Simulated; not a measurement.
C3H7NSi can be A, `C/C=C1\N[SiH2]1`, or B, `C[SiH2]C1=NC1`.

Computed with an electronic-structure code on PBE0-D4/def2-TZVP structures; ΔE is electronic, products minus reactants. CCSD(T)/CBS is the MP2 limit (def2-TZVPP, def2-QZVPP) plus CCSD(T) − MP2 in def2-TZVPP, frozen cores. DFT in def2-TZVPP. B3LYP here is the variant with VWN-RPA as its local correlation; programs differ in this. Each species was taken in one conformer, which may not be the lowest.

Task: Which is lower in electronic energy at CCSD(T)/CBS, and by how much? (Estimate.)

Result: the program gave: A, by 2.4 kcal/mol.

Task: Give E(B) − E(A) in kcal/mol with PBE-D4, CCSD(T)/def2-SVP, r2SCAN-D4, B3LYP-D4, CCSD/def2-TZVPP, B3LYP, CCSD(T)/def2-TZVPP. (Best estimate.)

Result: The calculation gave: PBE-D4 4.7, CCSD(T)/def2-SVP -1.6, r2SCAN-D4 4.4, B3LYP-D4 4.0, CCSD/def2-TZVPP 0.6, B3LYP 3.6, CCSD(T)/def2-TZVPP 0.8. The order is the other way round with CCSD(T)/def2-SVP.

Task: Does the order hold for the free energy at 298.15 K (harmonic terms from PBE0-D4)? (Best estimate.)

Result: The calculation gave: Yes: G(B) − G(A) = +0.6 kcal/mol, for one conformer each.

Largest T1 diagnostic: 0.013.

At CCSD(T), def2-SVP lies −4.0 kcal/mol from the extrapolated value and def2-TZVPP −1.6 kcal/mol. Leaving LDA and LC-ωPBE aside and taking each functional with its dispersion term where it has one, the values, not all of them listed here, spread over 3.7 kcal/mol, from ωB97X-V to PBE-D4. LDA lies +6.7 kcal/mol from PBE without D4.

Wall-clock times of runs on species here (12 atoms): PBE-D4/def2-TZVPP single point (2 runs), 2.1 to 2.3 s each; B3LYP-D4/def2-TZVPP single point (2 runs), 3.9 to 4.2 s each; MP2/def2-QZVPP single point (2 runs), 19 to 25 s each; PBE0-D4/def2-TZVP vibrational analysis (2 runs), 2.2 to 2.5 min each. They ran on 4 threads of Arm Neoverse V2. The hosts were shared, and the program was a development build.
